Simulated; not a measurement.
Reaction (ligand exchange at the Sn–S bond): `C[S][Sn][F]` + `CNC` → `C[N](C)[Sn][F]` + CH₃SH

Computed with an electronic-structure code on PBE0-D4/def2-TZVP structures; ΔE is electronic, products minus reactants. CBS: MP2 limit from def2 TZ/QZ plus the TZ coupled-cluster correction, frozen cores. This one scheme is used for every species. DFT in def2-TZVPP. B3LYP here is the variant with VWN-RPA as its local correlation; programs differ in this. HSE06 is defined as in plane-wave codes. Elements past krypton have def2 core potentials. For Sn outer-core shells are correlated without core-valence functions, which leaves a few kJ/mol of doubt a bond. Each species was taken in one conformer, which may not be the lowest.

```csv
level,ΔE (kJ/mol),difference from CCSD(T)/CBS
LDA (SPW92),44.2,3.3
PBE-D4,49.4,8.5
BLYP-D4,44.3,3.4
r2SCAN-D4,47.5,6.6
B97M-V,49.3,8.4
PBE0-D4,52.1,11.2
r2SCANh-D4,49.0,8.1
r2SCAN0-D4,51.1,10.2
HSE06-D4,52.6,11.7
BHLYP-D4,51.1,10.2
CAM-B3LYP-D4,43.6,2.7
ωB97X-V,44.4,3.5
ωB97M-V,46.2,5.3
PBE-QIDH,47.2,6.3
PBE,51.6,10.7
revPBE,53.7,12.8
BLYP,49.2,8.3
r2SCAN,48.2,7.3
PBE0,54.1,13.2
B3LYP,50.9,10.0
r2SCANh,49.7,8.8
r2SCAN0,51.9,11.0
HSE06,54.4,13.5
CAM-B3LYP,45.6,4.7
LC-ωPBE,45.3,4.4
RPA@PBE/def2-TZVPP,33.1,-7.8
HF/def2-SVP,58.7,17.8
MP2/def2-SVP,35.3,-5.6
CCSD/def2-SVP,39.5,-1.4
CCSD(T)/def2-SVP,37.2,-3.7
HF/def2-TZVPP,56.9,16.0
MP2/def2-TZVPP,36.2,-4.7
SCS-MP2/def2-TZVPP,36.3,-4.6
CCSD(T)/def2-TZVPP,37.5,-3.4
HF/def2-QZVPP,55.8,14.9
MP2/def2-QZVPP,37.7,-3.2
SCS-MP2/def2-QZVPP,38.0,-2.9
HF/CBS(def2),55.6,14.7
MP2/CBS(def2),39.5,-1.4
CCSD/CBS(def2),42.9,2.0
CCSD(T)/CBS,40.9,0
```

(1) What do rigid-rotor, harmonic-oscillator terms from PBE0-D4/def2-TZVP frequencies (298.15 K, 1 bar) make of the CCSD(T)/CBS value? (An estimate is asked.)

Largest T1 diagnostic among the species: 0.017.

## Answers

(1) Computed: ΔZPE = -9.8 kJ/mol, ΔH = +31.5 kJ/mol, ΔS = -6 J/(mol·K), ΔG = +33.3 kJ/mol.

The D4 term adds −3.5 kJ/mol with B3LYP and −1.9 kJ/mol with PBE0; it sums over pairs of atoms, weighted by their polarisabilities, and B3LYP, whose exchange is more repulsive, gets the larger term. In def2-TZVPP, CCSD(T) changes the Hartree–Fock value by −19.3 kJ/mol (the triples alone add −2.0 kJ/mol) and MP2 changes it by −20.7 kJ/mol. Leaving LDA and LC-ωPBE aside and taking each functional with its dispersion term where it has one, the values spread over 9.0 kJ/mol, from CAM-B3LYP-D4 to HSE06-D4. LDA lies −7.4 kJ/mol from PBE without D4.

CCSD(T)/CBS has its own doubt, a few kJ/mol and more with outer-core shells, so smaller differences from it don't rank the levels.

Wall-clock times of runs on species here (6 to 11 atoms): LC-wPBE/def2-TZVPP single point (2 runs), 0.4 to 3 s each on 4 threads; BHLYP-D4/def2-TZVPP single point (4 runs), 0.4 to 4.2 s each on 2 to 4 threads; HSE06-D4/def2-TZVPP single point, 4.2 s on 2 threads; r2SCAN0-D4/def2-TZVPP single point (4 runs), 0.6 to 7.5 s each on 2 to 4 threads; CCSD(T)/def2-QZVPP single point, 14 s on 4 threads; PBE0-D4/def2-TZVP vibrational analysis (4 runs), 7.5 s to 3.2 min each on 2 to 4 threads. They ran on Arm Neoverse V1 or Intel Xeon 6975P-C (where recorded). Some hosts were shared with other jobs. The program was a development build.
